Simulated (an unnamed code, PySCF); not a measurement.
C3H12N2OSn (SMILES CC[O][Sn]([CH3])([NH2])[NH2]), singlet, geometry from GFN2-xTB (such geometries of metal compounds can be far from the true shape) (all electrons, no relativity), with bond 8-1 at 1.4 times its length. Base run: CASSCF(2,3)/STO-3G run with PySCF.

Input for PySCF:
```python
from pyscf import gto, scf, mcscf
import numpy

mol = gto.M(
    atom='''
C    -3.519880    0.607370    0.920188
C    -2.442480   -0.013853    0.042745
O    -1.224749    0.613804    0.327400
Sn    0.610563   -0.054160   -0.113437
C     1.808547    1.738360    0.177391
N     1.174332   -1.540771    1.160089
N     0.460902   -1.025550   -1.911965
H    -4.869655   -0.024320    0.613937
H    -3.570335    1.676422    0.733595
H    -3.277421    0.451815    1.967978
H    -2.699885    0.124044   -1.014194
H    -2.392170   -1.093158    0.234527
H     2.763056    1.454695    0.602737
H     1.280235    2.398383    0.853416
H     1.962892    2.237692   -0.772316
H     0.753553   -2.429572    0.910554
H     0.888189   -1.348316    2.113930
H     0.184160   -0.408333   -2.667210
H     1.337827   -1.449274   -2.190611
''',
    basis='sto-3g',
    charge=0,
    spin=0,
    verbose=4,
)

mf = scf.RHF(mol)
mf.kernel()
mc = mcscf.CASSCF(mf, 3, 2)
mc.fix_spin_(ss=0.0)
mc.kernel()
occ = numpy.linalg.eigvalsh(mc.fcisolver.make_rdm1(mc.ci, mc.ncas, mc.nelecas))[::-1]
ss = mc.fcisolver.spin_square(mc.ci, mc.ncas, mc.nelecas)[0]
print('natural occupations', occ.round(4), ' <S^2>', round(ss, 4))
```

Programs used: unnamed code, PySCF; a row that names a program was run with it.

The base run was repeated with changes; each row names its change, and settings that it needs were set with it.

```tsv
change	ΔE vs base (kcal/mol)	natural occupations	<S^2> of the state
base	0.000	1.97 0.03 0.00	0.00
correction = SC-NEVPT2	-199.1	1.97 0.03 0.00	0.00
active space = 8 electrons, 9 orbitals	-33.53	1.98 1.97 1.97 1.97 0.04 0.03 0.02 0.02 0.00	0.00
conv_tol = 1e-5	0.002	1.97 0.03 0.00	0.00
active space = 8 electrons, 8 orbitals	-32.89	1.98 1.98 1.97 1.97 0.04 0.02 0.02 0.02	0.00
orbitals = fixed (CASCI)	9.07	2.00 0.00 0.00	0.00
orbitals = fixed (CASCI); correction = SC-NEVPT2	-198.1	2.00 0.00 0.00	0.00
state_average = 2 states	15.98	-	-
start = MP2 natural orbitals	___	___	0.00
active space = 6 electrons, 5 orbitals	___	___	0.00
code = unnamed; correction = SC-NEVPT2, all electrons	___	-	-
```

Q: Complete the blanks.

A: 
- start = MP2 natural orbitals, ΔE vs base (kcal/mol): -15.34
- start = MP2 natural orbitals, natural occupations: 1.92 0.08 0.00
- active space = 6 electrons, 5 orbitals, ΔE vs base (kcal/mol): -9.25
- active space = 6 electrons, 5 orbitals, natural occupations: 2.00 1.98 1.97 0.03 0.02
- code = unnamed; correction = SC-NEVPT2, all electrons, ΔE vs base (kcal/mol): -206.5

Active orbitals are taken around the Fermi level unless the row says otherwise; CASSCF can end in different local minima, and two programs can end on different orbitals. State-averaged rows give the lowest state.
